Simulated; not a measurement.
# Molecular dynamics of F$_{2}$GeH$_{2}$

input.yaml

```yaml
crystal:
  periodic: [false, false, false]
  atoms:
    - { symbol: Ge, position_ang: [0.2391, -0.090476, -0.33891] }
    - { symbol: F, position_ang: [0.940646, 0.015896, 1.538579] }
    - { symbol: H, position_ang: [1.661219, 0.070684, 0.452701] }
    - { symbol: F, position_ang: [-0.759428, 1.337657, -0.464857] }
    - { symbol: H, position_ang: [-0.826835, -1.227662, -0.299612] }
basis:
  gaussian: { orbitals: def2-SVP }
hamiltonian:
  xc: b3lyp
  dispersion: d4
md:
  timestep: 0.5
  n_steps: 200
  ensemble: nve
  temperature: 300.0
  initial_velocities: maxwell_boltzmann
  seed: 11306
```

Run as:

```bash
$ dft run input.yaml --threads 2 --pin off --max-ram 3072MiB --backend cpu --events-out ev --progress --plain --runs-dir out
```

It starts at the highest image of a converged band. Of that band: Neighbouring images differ by up to 1.7 eV, so the band resolves the path poorly. A vibrational analysis at the climbing image gives one clearly imaginary mode, 1302i cm⁻¹: a first-order saddle point.

Output, in part (step lines, the closing report, with atoms numbered from 0):

```
md step     0: t =     0.00 fs  T =   300.0 K  F+E_penalty+E_count = -61973.54526266 eV  E_kin = 0.116334 eV  conserved = -61973.42892866 eV  (24 SCF iters)
md step     1: t =     0.50 fs  T =   298.3 K  F+E_penalty+E_count = -61973.54458535 eV  E_kin = 0.115662 eV  conserved = -61973.42892320 eV  (27 SCF iters)
md step     2: t =     1.00 fs  T =   293.6 K  F+E_penalty+E_count = -61973.54274644 eV  E_kin = 0.113843 eV  conserved = -61973.42890301 eV  (27 SCF iters)
md step     3: t =     1.50 fs  T =   286.8 K  F+E_penalty+E_count = -61973.54007916 eV  E_kin = 0.111210 eV  conserved = -61973.42886903 eV  (27 SCF iters)
md step     4: t =     2.00 fs  T =   279.3 K  F+E_penalty+E_count = -61973.53713593 eV  E_kin = 0.108312 eV  conserved = -61973.42882440 eV  (27 SCF iters)
md step     5: t =     2.50 fs  T =   273.0 K  F+E_penalty+E_count = -61973.53463842 eV  E_kin = 0.105865 eV  conserved = -61973.42877343 eV  (27 SCF iters)
md step     6: t =     3.00 fs  T =   270.0 K  F+E_penalty+E_count = -61973.53340695 eV  E_kin = 0.104685 eV  conserved = -61973.42872200 eV  (26 SCF iters)
md step     7: t =     3.50 fs  T =   272.3 K  F+E_penalty+E_count = -61973.53427620 eV  E_kin = 0.105601 eV  conserved = -61973.42867502 eV  (27 SCF iters)
[... lines left out ...]
Total energy: -61974.00136216 eV, -2277.5025425725 hartree
Atom 0 at     0.038859    -0.119218    -0.785621 Å, force     0.553160    -0.217111    -0.184324 eV/Å
Atom 1 at     1.783619     0.081908     3.170477 Å, force    -1.317527    -0.674830    -1.481005 eV/Å
Atom 2 at     1.166681    -0.235790     2.500150 Å, force     1.321130     0.671154     1.502811 eV/Å
Atom 3 at    -0.794511     1.395755    -0.489818 Å, force    -0.331880    -0.007002     0.099658 eV/Å
Atom 4 at    -1.131033    -1.189373    -0.446861 Å, force    -0.224883     0.227788     0.062860 eV/Å
Dipole moment:    -0.086724    -0.399317    -0.368923 e Å
```

The steps, from the saved trajectory:

| time (fs) | T (K) | potential energy less start (eV) | conserved less start (meV/atom) |
| --- | --- | --- | --- |
| 0.0 | 300 | 0.000 | 0.00 |
| 3.0 | 270 | 0.012 | 0.04 |
| 6.0 | 422 | -0.047 | 0.07 |
| 9.0 | 915 | -0.239 | -0.05 |
| 12.0 | 1367 | -0.414 | 0.04 |
| 15.0 | 1715 | -0.549 | -0.04 |
| 18.0 | 2099 | -0.698 | -0.14 |
| 21.0 | 2319 | -0.783 | 0.09 |
| 24.0 | 2388 | -0.810 | 0.01 |
| 27.0 | 2544 | -0.871 | -0.23 |
| 30.0 | 2446 | -0.832 | -0.05 |
| 33.0 | 2259 | -0.759 | 0.10 |
| 36.0 | 2328 | -0.787 | -0.21 |
| 39.0 | 2247 | -0.756 | -0.23 |
| 42.0 | 2003 | -0.660 | 0.10 |
| 45.0 | 1985 | -0.653 | 0.03 |
| 48.0 | 2011 | -0.665 | -0.18 |
| 51.0 | 1977 | -0.650 | -0.02 |
| 54.0 | 2036 | -0.672 | 0.18 |
| 57.0 | 2148 | -0.717 | -0.03 |
| 60.0 | 2306 | -0.779 | -0.19 |
| 63.0 | 2318 | -0.782 | 0.00 |
| 66.0 | 2202 | -0.737 | 0.09 |
| 69.0 | 2290 | -0.773 | -0.23 |
| 72.0 | 2170 | -0.726 | -0.19 |
| 75.0 | 1892 | -0.617 | 0.11 |
| 78.0 | 1902 | -0.622 | -0.06 |
| 81.0 | 1858 | -0.605 | -0.21 |
| 84.0 | 1705 | -0.545 | 0.01 |
| 87.0 | 1621 | -0.511 | 0.18 |
| 90.0 | 1617 | -0.511 | -0.05 |
| 93.0 | 1613 | -0.510 | -0.18 |
| 96.0 | 1504 | -0.467 | 0.03 |
| 99.0 | 1454 | -0.447 | 0.11 |

The run went to its last step. The conserved energy stayed within 0.25 meV per atom of its start (net change 0.077 meV per atom), so the integration is sound. The system heated up, since it started high on the potential surface and ran downhill. A run of 0.1 ps of so small a system gives no equilibrium averages. The orbitals stay closed-shell, which can raise the energy where a bond breaks towards radicals; this wasn't checked here.

The step under study would form F2–H3 and break Ge1–F2, Ge1–H3. These pairs go: F2–H3 1.30 → 0.96 Å, Ge1–F2 2.01 → 4.33 Å, Ge1–H3 1.64 → 3.48 Å. In the last frame they stand as after the step (other bonds may differ from the relaxed reactants and products). It ends as FGeH + FH. Pairs count as bonded within 1.25 times the sum of covalent radii (0.12 Å more for H–H).

Last frame:

```xyz
5
Properties=species:S:1:pos:R:3
Ge 0.039 -0.119 -0.786
F 1.784 0.082 3.171
H 1.167 -0.236 2.500
F -0.794 1.396 -0.490
H -1.131 -1.189 -0.447
```

Time of the run: 3.7 min on 2 threads of Arm Neoverse V1, on a shared host, peak memory 0.13 GiB.
